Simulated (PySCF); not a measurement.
# Correlation energy of Nb (niobium, neutral)

[Kr] 4d3 5s2, high-spin 4F determinant (an excited configuration). Calculation: PySCF 2.14, in dyall-av2z; the non-relativistic Hamiltonian (point nucleus). Frozen: [Kr]; 5 electrons correlated; the 51 highest virtual orbitals of each spin left out.

| level | correlation energy (mhartree) |
| --- | --- |
| CCSD | -70.63 |
| (T) | -3.37 |
| CCSD(T) | -74.00 |

Diagnostics: T1 = 0.029, D1 = 0.0819, largest double amplitude 0.070.

A non-relativistic calculation at this Z misses sizeable relativistic shifts.

Cost of the coupled-cluster step: 17 s of wall time on 2 threads of Neoverse-N1 (shared host), for 5 correlated electrons.
